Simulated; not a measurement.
## Four-centre ligand exchange

Start structure (BSiH₇O₃, singlet), relaxed at PBE0-D4/def2-TZVP:

```tsv
atom	x (Å)	y (Å)	z (Å)
B1	-0.4740	-0.3455	-1.5665
O2	-0.3661	-0.7135	-2.8770
O3	0.2329	-1.0264	-0.6119
O4	-1.2791	0.6948	-1.2073
H5	1.6025	1.0459	1.1839
Si6	0.6679	0.4766	2.1833
H7	-0.9045	-0.1663	-3.4529
H8	0.7655	-1.7309	-0.9873
H9	-1.2658	0.8544	-0.2593
H10	-0.7361	0.6750	1.7292
H11	0.9272	-0.9661	2.3952
H12	0.8297	1.2020	3.4710
```

The step: BH₃O₃ ([OH][B]([OH])[OH]) + SiH₄ → BSiH₅O₂ ([OH][B]([OH])[SiH3]) + H₂O; bonds formed: B1–Si6, O2–H5; bonds broken: B1–O2, H5–Si6. Computed with an electronic-structure code (basis: def2-TZVPP and def2-QZVPP); correlated methods freeze the cores. Extrapolation: Hartree–Fock as exp(−7.88 √X), correlation as X^−2.97. Energies below are by CCSD(T) at an estimated basis limit (MP2 extrapolated from triple and quadruple zeta, plus CCSD(T) − MP2 in triple zeta).

(1) What are the electronic barrier and the energy of the step, from the start structure to the end structure? (Judge from chemistry; the value comes from the calculation.)

No T1 diagnostic of these runs exceeds 0.014.

Results:

(1) By the calculation: Barrier 2.982 eV; step energy 1.370 eV (uphill); reverse barrier, their difference, 1.612 eV. Barrier and step energy count from the start structure, the reverse barrier from the end structure.

The saddle point: One imaginary mode of 1193i cm⁻¹.
| pair | start (Å) | saddle (Å) | end (Å) |
| --- | --- | --- | --- |
| B1–Si6 | 4.01 | 2.39 | 2.04 |
| O2–H5 | 4.84 | 1.15 | 0.96 |
| B1–O2 | 1.37 | 1.57 | 3.42 |
| H5–Si6 | 1.48 | 1.98 | 3.55 |

Zero-point energy (harmonic, PBE0-D4): ZPE is 2.226 eV at the start and 2.128 eV at the saddle, so the barrier goes from 2.982 to 2.884 eV.

Labels in which every atom is bracketed show which atoms are joined, not bond orders.

For scale, one of the runs: CCSD(T)/def2-TZVPP, 264 basis functions, launched by `dft run in.yaml --threads 8 --pin off --events-out ev --progress --plain --max-ram 19148MiB`. The run took 61 s on 8 CPU threads of an Intel Xeon Platinum 8488C (shared host), with 6.8 GiB of host memory at its peak.
